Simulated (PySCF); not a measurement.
Isomers of C2H10BN.

All values: PBE0/def2-SVPD (PySCF) at PBE0-D3(BJ)/def2-SVP geometries, gas phase, one conformer each. Core orbitals are frozen in the response; Δα² is half the sum of the squared differences of the principal polarisabilities.

Question: Rank by polarisability anisotropy Δα, lowest first.
A. `[BH3-:1][NH2+:2][CH2:3][CH3:4]` with B1–N2–C3–C4 180°
B. `C[BH-](C)[NH3+]`
C. `[BH3-][NH+](C)C`

Answer: B (0.71 Å³), C (1.08 Å³), A (1.73 Å³).

Question: Rank by HOMO–LUMO gap, highest first.
A. `[CH3:1][BH2-:2][NH2+:3][CH3:4]` with C1–B2–N3–C4 180°
B. `[BH3-][NH+](C)C`
C. `C[BH-](C)[NH3+]`
D. `[BH3-:1][NH2+:2][CH2:3][CH3:4]` with B1–N2–C3–C4 180°

Answer: B (7.81 eV), D (7.62 eV), A (7.34 eV), C (7.10 eV).

All values together:

| SMILES | μ (D) | HOMO (eV) | LUMO (eV) | α (Å³) | Δα (Å³) | ΔSCF removal energy (eV) |
| --- | --- | --- | --- | --- | --- | --- |
| CC[BH2-][NH3+] | 4.85 | -7.38 | -0.20 | 8.26 | 1.06 | 9.50 |
| C[BH2-][NH2+]C | 5.02 | -7.31 | 0.03 | 8.22 | 1.72 | 9.67 |
| C[BH-](C)[NH3+] | 4.81 | -7.30 | -0.20 | 8.31 | 0.71 | 9.51 |
| [BH3-][NH+](C)C | 5.16 | -7.66 | 0.15 | 8.09 | 1.08 | 10.14 |
| [BH3-][NH2+]CC | 5.65 | -7.63 | -0.01 | 8.22 | 1.73 | 10.17 |

Conformers: `[CH3:1][CH2:2][BH2-:3][NH3+:4]` with C1–C2–B3–N4 -62°; `[CH3:1][BH2-:2][NH2+:3][CH3:4]` with C1–B2–N3–C4 180°; `[BH3-:1][NH2+:2][CH2:3][CH3:4]` with B1–N2–C3–C4 180°.

Cost: 5 timed runs behind this (TDDFT PBE0/def2-SVPD; inputs of 14 atoms) took 28 to 62 s of wall time each (median 37 s), on one thread (processor not recorded).
